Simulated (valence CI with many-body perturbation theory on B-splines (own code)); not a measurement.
# Po12+: calculated level list

Method: configuration interaction combined with many-body perturbation theory (CI+MBPT): four valence electrons over a frozen Dirac-Fock core [Xe] 4f14, a basis of 9 s, 9 p, 10 d, 8 f, 5 g, 3 h, 1 i functions for each j, with the one-electron correlation potential Σ1 (screened to all orders), the two-electron term Σ2, the three-electron term Σ3, Breit, model QED; selected single and double excitations, second order for the rest, scaled by the run's own slope (own B-spline code, finite nucleus).

No measured levels were compared; by estimate terms of the open shell hold to 2 to 4 % of their energy, and close levels can change places. Core correlation moves these levels by up to 13000 cm⁻¹, and in measured spectra 5 to 20 % of such shifts remained as error; rates that hang on mixing are uncertain with them. The list stops below the first excitations out of the core. Only levels of the ground parity were solved; by the run's estimate the other parity begins above the list, which can be wrong where configurations are misplaced.

Levels 1 to 36 of 36, with energies above the lowest level, (5d3/2^4) J=0. "Leading %" is the weight of the configuration and term that name the level; weights of strongly mixed levels are sums over their largest components and can fall short, so below about 35 % the name and the second component can differ from the true leading terms, or belong to a minority configuration. In the jj column 3d3/2^4 stands for four electrons in 3d with j = 3/2.

```tsv
No.	Configuration	Term	J	E (cm⁻¹)	Leading %	Leading jj	g
1	5d⁴	³P	0	0	52	5d3/2^4 (93 %)	
2	5d⁴	⁵D	1	24610	70	5d3/2^3 5d5/2 (94 %)	1.499
3	5d⁴	⁵D	2	38047	69	5d3/2^3 5d5/2 (66 %)	1.370
4	5d⁴	³F	4	41993	30	5d3/2^3 5d5/2 (92 %)	1.133
5	5d⁴	⁵D	3	44156	48	5d3/2^3 5d5/2 (71 %)	1.278
6	5d⁴	⁵D	0	63323	57	5d3/2^2 5d5/2^2 (90 %)	
7	5d⁴	⁵D	4	66305	43	5d3/2^2 5d5/2^2 (89 %)	1.154
8	5d⁴	³F	2	69061	36	5d3/2^2 5d5/2^2 (72 %)	1.048
9	5d⁴	³G	3	69570	50	5d3/2^2 5d5/2^2 (72 %)	1.047
10	5d⁴	³H	5	75496	70	5d3/2^2 5d5/2^2 (99 %)	1.082
11	5d⁴	³P	1	78325	54	5d3/2^2 5d5/2^2 (86 %)	1.214
12	5d⁴	³H	6	80098	56	5d3/2^2 5d5/2^2 (97 %)	1.093
13	5d⁴	³G	4	85483	61	5d3/2^2 5d5/2^2 (94 %)	1.031
14	5d⁴	³F	3	86447	42	5d3/2^2 5d5/2^2 (88 %)	1.138
15	5d⁴	³D	2	86672	38	5d3/2^2 5d5/2^2 (91 %)	1.129
16	5d⁴	³F	4	100470	44	5d3/2 5d5/2^3 (57 %)	1.220
17	5d⁴	³F	2	102400	39	5d3/2^2 5d5/2^2 (80 %)	1.027
18	5d⁴	³F	3	108170	48	5d3/2 5d5/2^3 (90 %)	1.129
19	5d⁴	³F	4	114390	45	5d3/2^2 5d5/2^2 (65 %)	1.110
20	5d⁴	³G	5	114660	70	5d3/2 5d5/2^3 (99 %)	1.150
21	5d⁴	³D	1	114710	67	5d3/2 5d5/2^3 (90 %)	0.829
22	5d⁴	¹I	6	116820	56	5d3/2 5d5/2^3 (97 %)	1.072
23	5d⁴	³P	2	118960	58	5d3/2^2 5d5/2^2 (67 %)	1.322
24	5d⁴	¹S	0	125280	50	5d3/2 5d5/2^3 (76 %)	
25	5d⁴	³F	2	127470	59	5d3/2 5d5/2^3 (66 %)	0.985
26	5d⁴	¹F	3	128750	42	5d3/2 5d5/2^3 (93 %)	1.088
27	5d⁴	³F	3	145680	69	5d3/2 5d5/2^3 (98 %)	1.065
28	5d⁴	³P	1	145950	93	5d3/2 5d5/2^3 (96 %)	1.457
29	5d⁴	¹S	0	148130	50	5d3/2^2 5d5/2^2 (60 %)	
30	5d⁴	¹G	4	148680	77	5d3/2 5d5/2^3 (80 %)	1.033
31	5d⁴	¹D	2	150930	57	5d3/2 5d5/2^3 (51 %)	1.098
32	5d⁴	³F	4	157430	54	5d5/2^4 (80 %)	1.163
33	5d⁴	¹D	2	176130	62	5d5/2^4 (57 %)	1.016
34	5d⁴	¹S	0	210760	71	5d5/2^4 (69 %)	
35	5d³6s	⁵F	1	437700	68	5d3/2^3 6s (86 %)	0.208
36	5d³6s	⁵F	2	442910	43	5d3/2^3 6s (86 %)	1.042
```

The ionisation energy to 5d³ ⁴F3/2 of the next ion comes out as 236.24 eV (NIST: 235 ± 3 eV (theoretical)). All 36 levels together are meant to be complete up to 444580 cm⁻¹.

Run time: the run behind this needed 4 min (wall time) on one thread of Intel Xeon at 2.3 GHz. The host was shared with other jobs.
